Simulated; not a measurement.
Species: H$_{6}$BNO, charge 0, singlet. H6BNO (SMILES OB.N).
B3LYP-D3(BJ)/def2-TZVP minimum from the program:
```
B
O 1 1.4360
H 2 0.9586 1 112.20
H 1 1.2125 2 113.72 3 -144.64
H 1 1.2148 4 114.50 2 -137.38
N 1 1.7098 4 101.44 5 -110.57
H 6 1.0162 1 111.62 4 54.70
H 6 1.0162 7 108.88 1 -123.40
H 6 1.0165 7 108.82 8 -117.43
```

Atomisation energy term by term, kcal/mol (programs: the program). Open shells are spin-unrestricted; no spin-orbit coupling. Correlated methods leave the cores frozen. Rows without X2C or -DK are non-relativistic. CBS(X,Y): correlation extrapolated as X^-3, Hartree-Fock from the larger set. A bracket is a step between two methods taken in the basis named. '+ core + X2C': CCSD(T) terms for core correlation (cc-pwCVTZ) and scalar relativity (cc-pVTZ-DK). For partners of very few electrons the exact lower level stands in for a higher one.

```csv
term,basis,kcal/mol
Hartree-Fock,cc-pVQZ,535.04
CCSD correlation,"CBS(cc-pVTZ,cc-pVQZ)",198.99
(T),"CBS(cc-pVTZ,cc-pVQZ)",10.41
CCSDT(Q) - CCSD(T),cc-pVDZ,0.60
core correlation,cc-pwCVTZ,2.37
scalar relativity,"X2C, cc-pVTZ-DK",-0.65
sum: De,,746.8
```
